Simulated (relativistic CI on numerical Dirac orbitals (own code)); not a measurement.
**Mt³¹⁺: sensitivity of the levels to the model**

Base calculation: Dirac-Coulomb-Breit CI, KLI orbitals optimised for each configuration, QED by a radiative potential, unscaled Slater integrals.

Configuration list (outside the closed core [Kr] 4d10 4f14): 5s²5p⁶5d¹⁰, 5s²5p⁶5d⁹5f, 5s²5p⁶5d⁹6s, 5s²5p⁶5d⁹5g, 5s²5p⁵5d¹⁰5f, 5s²5p⁶5d⁹6p, 5s²5p⁵5d¹⁰5g, 5s5p⁶5d¹⁰5f, 5s²5p⁶5d⁹6d. Double excitations out of closed p, d and f shells are left out; levels of such configurations are missing from the list, as are those of other unlisted configurations, and high levels can miss mixing partners.

Variants: (1) configuration mixing switched off. Shifts of the energy above 5s²5p⁶5d¹⁰ ¹S0, in eV, for the lowest level and the first level of each name with at least 55 % of one term (blank where a level changes its place among those of its configuration and J or its character, or is not in the variant):

| Level | Base | Δ(1) |
| --- | --- | --- |
| 5s²5p⁶5d¹⁰ ¹S0 | 0.000 | 0.000 |
| 5s²5p⁶5d⁹5f ³P°0 | 182.774 | -0.007 |
| 5s²5p⁶5d⁹5f ³P°1 | 185.260 | -0.001 |
| 5s²5p⁶5d⁹5f ³H°5 | 188.375 | +0.214 |
| 5s²5p⁶5d⁹5f ³F°3 | 190.997 | +0.084 |
| 5s²5p⁶5d⁹5f ³H°6 | 194.130 | +0.280 |
| 5s²5p⁶5d⁹5f ³F°4 | 198.086 | +0.094 |
| 5s²5p⁶5d⁹5f ³G°5 | 199.553 | +0.065 |
| 5s²5p⁶5d⁹5f ³D°1 | 206.014 | +0.020 |
| 5s²5p⁶5d⁹6s ³D3 | 211.906 | +0.028 |
| 5s²5p⁶5d⁹6s ¹D2 | 213.334 | +0.073 |
| 5s²5p⁶5d⁹5f ³H°4 | 218.307 | +0.163 |
| 5s²5p⁶5d⁹5f ³G°3 | 224.054 | +0.034 |
| 5s²5p⁶5d⁹6s ³D1 | 242.819 | +0.039 |
| 5s²5p⁶5d⁹6s ³D2 | 243.746 | +0.051 |
| 5s²5p⁶5d⁹5f ¹P°1 | 254.750 | +0.617 |
| 5s²5p⁶5d⁹6p ³F°2 | 291.312 | -0.027 |
| 5s²5p⁶5d⁹6p ³F°4 | 335.532 | -0.007 |
| 5s²5p⁶5d⁹6p ¹P°1 | 336.794 | -0.008 |
| 5s²5p⁶5d⁹6p ³D°3 | 338.139 | -0.007 |
| 5s²5p⁶5d⁹6p ³P°0 | 364.796 | -0.007 |
| 5s²5p⁵5d¹⁰5f ³D1 | 373.084 | +11.071 |

At this charge energies of transitions that change n are usually good to better than 1 %, and those within a shell (Δn = 0) to a few per cent.

Ionisation energy from the two ground configurations alone: base 1034.59 eV. The NIST ASD value (theoretical) is 1035 eV.

LS names give the leading component of a level, which can be under half, so a name can repeat, a term be missing and a line seem to break the LS rules.

Timing: of two timed runs behind this, the shorter took 0.81 s of wall time and the longer 0.82 s, on one thread of Intel Xeon Platinum 8488C (Sapphire Rapids). The hosts were shared, so the times are rough.
